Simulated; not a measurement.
The numbers below are computed, except where a source is named.
Sg I, 106 electrons, occupied as [Rn] 5f14 6d4 7s2. Level of theory: scalar-relativistic Kohn-Sham, LDA (Slater exchange, Perdew-Wang correlation), spin-polarised, spherical densities, finite nucleus; open shells are filled with parallel spins first (spin-orbit coupling, left out, can overturn this in heavy ions); Fermi nuclear charge, rms radius 5.97 fm (estimated from 0.836 A^(1/3) + 0.57 fm) (a radial shooting solver on a logarithmic mesh with Libxc functionals).

Normalised radial functions P(r) = r R(r), r in bohr:

r           7s up  7s down  6d down
0.001226   0.0419   0.0393   0.0000
0.001965   0.0504   0.0474   0.0001
0.00315    0.0558   0.0524   0.0003
0.005091   0.0520   0.0489   0.0010
0.008162   0.0307   0.0288   0.0034
0.01309   -0.0135  -0.0127   0.0106
0.02115   -0.0669  -0.0628   0.0308
0.0339    -0.0720  -0.0676   0.0749
0.05436    0.0249   0.0234   0.1363
0.08784    0.1115   0.1047   0.1330
0.1408    -0.0456  -0.0429  -0.0508
0.2258    -0.1267  -0.1189  -0.2058
0.3649     0.1870   0.1757   0.0941
0.585     -0.0227  -0.0218   0.2921
0.9378    -0.3167  -0.2962  -0.2169
1.516      0.2478   0.2371  -0.6699
2.43       0.6742   0.6452  -0.5926
3.895      0.4360   0.4567  -0.3195
6.295      0.1007   0.1286  -0.1032
10.09      0.0067   0.0116  -0.0163

7s up: eigenvalue -7.590 eV, 6 radial nodes at r = 0.0116, 0.0497, 0.129, 0.278, 0.573, 1.29 bohr, <r> = 2.94 bohr, 90 % of the charge inside 4.31 bohr. 7s down: eigenvalue -6.059 eV, 6 radial nodes at r = 0.0116, 0.0497, 0.129, 0.278, 0.573, 1.28 bohr, <r> = 3.08 bohr, 90 % of the charge inside 4.59 bohr. 6d down (empty): eigenvalue -2.737 eV, 3 radial nodes at r = 0.128, 0.329, 0.801 bohr, <r> = 2.45 bohr, 90 % of the charge inside 3.99 bohr.

The run behind this took 2.2 s on one thread (processor not recorded).
